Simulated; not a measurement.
Reactions of `FB(F)C1CC1`.

Computed with an electronic-structure code on PBE0-D4/def2-TZVP structures; ΔE is electronic, products minus reactants. CCSD(T)/CBS adds triple-zeta CCSD(T) − MP2 to the extrapolated MP2 energy (def2 sets, frozen cores). This one scheme is used for every species, atoms too. DFT in def2-TZVPP. B3LYP here is the variant with VWN-RPA as its local correlation; programs differ in this. No spin–orbit coupling; open shells (•) take unrestricted orbitals. Spin–orbit coupling would lower the free atoms: a little for B, C, F. def2 core potentials past Kr. Bonds to I are less sure, by a few kJ/mol each and by 10 to 20 or more in all where they break to atoms, as the def2 sets lack core-valence functions. Each species was taken in one conformer, which may not be the lowest.

```json
{"reaction": "`FB(F)C1CC1` + H–F → boron trifluoride + `C1CC1`", "PBE-D4 (eV)": "-1.08", "B3LYP-D4 (eV)": "-1.17", "HF/CBS(def2) (eV)": "-1.41", "MP2/CBS(def2) (eV)": "-1.06", "CCSD(T)/CBS(def2) (eV)": "-1.09"}
{"reaction": "`FB(F)C1CC1` + `FCN[SiH3]` → `FB(F)N[SiH3]` + `FCC1CC1`", "PBE-D4 (eV)": "-0.93", "B3LYP-D4 (eV)": "-1.00", "HF/CBS(def2) (eV)": "-1.12", "MP2/CBS(def2) (eV)": "-1.04", "CCSD(T)/CBS(def2) (eV)": "-1.04"}
{"reaction": "`FB(F)C1CC1` → `C=CCB(F)F`", "PBE-D4 (eV)": "-0.01", "B3LYP-D4 (eV)": "-0.16", "HF/CBS(def2) (eV)": "-0.21", "MP2/CBS(def2) (eV)": "0.02", "CCSD(T)/CBS(def2) (eV)": "-0.11"}
{"reaction": "`FB(F)C1CC1` → B• + 3 C• + 2 F• + 5 H•", "PBE-D4 (eV)": "51.52", "B3LYP-D4 (eV)": "50.06", "HF/CBS(def2) (eV)": "38.13", "MP2/CBS(def2) (eV)": "51.42", "CCSD(T)/CBS(def2) (eV)": "50.00"}
{"reaction": "`FB(F)C1CC1` + `C#CF` → boron trifluoride + `C#CC1CC1`", "PBE-D4 (eV)": "-2.29", "B3LYP-D4 (eV)": "-2.42", "HF/CBS(def2) (eV)": "-2.61", "MP2/CBS(def2) (eV)": "-2.61", "CCSD(T)/CBS(def2) (eV)": "-2.51"}
{"reaction": "`FB(F)C1CC1` + HCl → `FB(F)Cl` + `C1CC1`", "PBE-D4 (eV)": "-0.50", "B3LYP-D4 (eV)": "-0.49", "HF/CBS(def2) (eV)": "-0.55", "MP2/CBS(def2) (eV)": "-0.47", "CCSD(T)/CBS(def2) (eV)": "-0.45"}
{"reaction": "`FB(F)C1CC1` + HI → `FB(F)I` + `C1CC1`", "PBE-D4 (eV)": "-0.22", "B3LYP-D4 (eV)": "-0.17", "HF/CBS(def2) (eV)": "-0.16", "MP2/CBS(def2) (eV)": "-0.24", "CCSD(T)/CBS(def2) (eV)": "-0.18"}
{"reaction": "`FB(F)C1CC1` → `F[B]F`• + `[CH]1CC1`•", "PBE-D4 (eV)": "5.08", "B3LYP-D4 (eV)": "5.09", "HF/CBS(def2) (eV)": "4.10", "MP2/CBS(def2) (eV)": "5.47", "CCSD(T)/CBS(def2) (eV)": "5.34"}
{"reaction": "`FB(F)C1CC1` + `C[SiH2]N` → `C[SiH2]B(F)F` + `NC1CC1`", "PBE-D4 (eV)": "1.47", "B3LYP-D4 (eV)": "1.63", "HF/CBS(def2) (eV)": "1.76", "MP2/CBS(def2) (eV)": "1.79", "CCSD(T)/CBS(def2) (eV)": "1.68"}
```

Largest T1 diagnostic: 0.015, for `F[B]F`•.

Wall-clock times of runs on species here (2 to 12 atoms): PBE-D4/def2-TZVPP single point (19 runs), 0.2 to 17 s each on 2 to 4 threads; PBE0-D4/def2-TZVPP single point (19 runs), 0.15 to 7.5 s each on 2 to 4 threads; B3LYP-D4/def2-TZVPP single point (19 runs), 0.25 to 8.5 s each on 2 to 4 threads; PBE0-D4/def2-TZVP relaxation (19 runs), 0.65 s to 2.4 min each on 2 to 4 threads; CCSD(T)/def2-TZVPP single point (19 runs), 0.25 s to 3.9 min each on 2 to 4 threads, plus one NVIDIA H100 GPU for one of the runs; PBE0-D4/def2-TZVP vibrational analysis (18 runs), 1.2 s to 2.7 min each on 2 to 4 threads. They ran on various AMD EPYC, Arm Neoverse and Intel Xeon processors (where recorded). Some hosts and some GPUs were shared, so the times are rough. The program was a development build.
